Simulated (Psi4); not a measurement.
H$_{4}$MgOSi, singlet, at a GFN2-xTB geometry (such geometries of metal compounds can be far from the true shape).

The Psi4 input:
```
memory 2 GB

molecule {
0 1
Mg   -1.49001871   -0.76521879    0.82490882
H    -2.71892048   -1.39056401    1.52453286
O    -0.08990263   -0.04679003    0.04770439
Si    1.18767481    0.60986861   -0.65778288
H     1.20615474    0.19749955   -2.07644804
H     2.40389032    0.13223998    0.03180913
H     1.08087363    2.07960957   -0.55147454
}

set {
  basis def2-svpd
}

energy('pbe0')
print_variables()
```

Problem. What does this run give for the dipole moment, nuclear repulsion energy, number of basis functions, total energy?

Solution. 
| Property | Result |
|---|---|
| dipole moment | 1.30 D |
| nuclear repulsion energy | 125.1120 Eh |
| number of basis functions | 100 |
| total energy | -566.7229 Eh |
